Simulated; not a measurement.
Values are calculated unless marked as measured or tabulated.
All-electron atom: Fr33+ in [Kr] 4d10 4f8.

Code: a radial shooting solver on a logarithmic mesh with Libxc functionals. Model: Dirac Kohn-Sham, PBE, spin-unpolarised, spherical densities, point nucleus; open shells are shared between the two j in proportion to 2j + 1.

Energy parts (hartree):
total: -23766.7448
kinetic: 28451.7418
electron-nucleus: -58434.1277
Hartree: 6602.9094
exchange-correlation: -387.2684

Orbitals (lengths in bohr, moments of r in powers of bohr; r(max) is where P^2 peaks):
orbital,occ.,eigenvalue (hartree),r(max)
1s1/2,2,-3761.943,0.008939
2s1/2,2,-721.8889,0.05272
2p1/2,2,-696.2827,0.03815
2p3/2,4,-589.2819,0.04645
3s1/2,2,-209.1922,0.1484
3p1/2,2,-197.6586,0.1378
3p3/2,4,-173.2271,0.1543
3d3/2,4,-154.7315,0.1192
3d5/2,6,-149.6353,0.1237
4s1/2,2,-79.42538,0.3270
4p1/2,2,-74.30455,0.3229
4p3/2,4,-67.57020,0.3533
4d3/2,4,-59.35926,0.3397
4d5/2,6,-58.03972,0.3482
4f5/2,3.42857,-47.54942,0.2925
4f7/2,4.57143,-47.18853,0.2960

The highest occupied level is 4f7/2 at -1284.1 eV. Summed over all electrons, <r^2> = 4.340 bohr^2, which gives a Langevin (diamagnetic) susceptibility term of -3.44 x 10^-6 cm^3/mol. The density falls to 0.001 e/bohr^3 at r = 1.11 bohr. For comparison, the ionisation energy in NIST's Atomic Spectra Database is 1320 eV (theoretical). In exact Kohn-Sham theory the highest level is minus the ionisation energy, but local and semilocal functionals leave it too shallow, through self-interaction and a potential that decays too fast; potentials with the right tail come closer.

Beside tabulated values, note that spin-unpolarised runs miss the spin-polarisation part of the exchange energy of open shells.

Cost: the calculation behind this needed 0.12 s (wall time) on one thread (processor not recorded).
